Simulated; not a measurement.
Gas-phase reaction R1 → P1 + P2, each structure at its B3LYP-D3(BJ)/def2-TZVP stationary point, reached from a drawn start (curvature not checked).
R1, F5W (SMILES [F][W]([F])([F])([F])[F]) (charge 0, multiplicity 2):
```xyz
6

W     -0.0294     0.0459    -0.0002
F     -0.0287     0.0522     1.8972
F     -0.0283     0.0402    -1.8976
F      1.8045    -0.1472     0.0003
F     -0.9205     1.6378    -0.0052
F     -0.7978    -1.6290     0.0054
```
P1, F4W (SMILES [F][W]([F])([F])[F]) (charge 0, multiplicity 3):
```xyz
5

W     -0.00009    -0.00004     0.10751
F      1.05765     1.02975     1.24669
F      0.88110    -0.90160    -1.29694
F     -0.87685     0.90412    -1.29804
F     -1.06180    -1.03223     1.24078
```
P2: F atom, charge 0, multiplicity 2.

P less R. No zero-point or thermal terms; open shells are unrestricted; no spin–orbit coupling. The spin states of the d-block species are the ones drawn and need not be the lowest.

Frozen-core correlation throughout.

The values were computed with Gaussian orbitals. Each number belongs to the level named beside it. Elements past Kr take the def2 small-core potentials, without spin–orbit coupling.

```json
[
 {"level": "HF/def2-SVP", "reaction energy (kcal/mol)": "59.88"},
 {"level": "HF/def2-QZVPP", "reaction energy (kcal/mol)": "67.84"},
 {"level": "BLYP/def2-TZVPP", "reaction energy (kcal/mol)": "124.64"},
 {"level": "revPBE/def2-TZVPP", "reaction energy (kcal/mol)": "120.95"},
 {"level": "r2SCAN/def2-TZVPP", "reaction energy (kcal/mol)": "124.27"},
 {"level": "B97M-V/def2-TZVPP", "reaction energy (kcal/mol)": "123.16"},
 {"level": "wB97X-V/def2-TZVPP", "reaction energy (kcal/mol)": "(withheld)"},
 {"level": "SCS-MP2/def2-TZVPP", "reaction energy (kcal/mol)": "(withheld)"},
 {"level": "CCSD(T)/def2-TZVPP", "reaction energy (kcal/mol)": "(withheld)"}
]
```

Complete the blanks.


- wB97X-V/def2-TZVPP, reaction energy (kcal/mol): 121.94
- SCS-MP2/def2-TZVPP, reaction energy (kcal/mol): 122.53
- CCSD(T)/def2-TZVPP, reaction energy (kcal/mol): 116.98
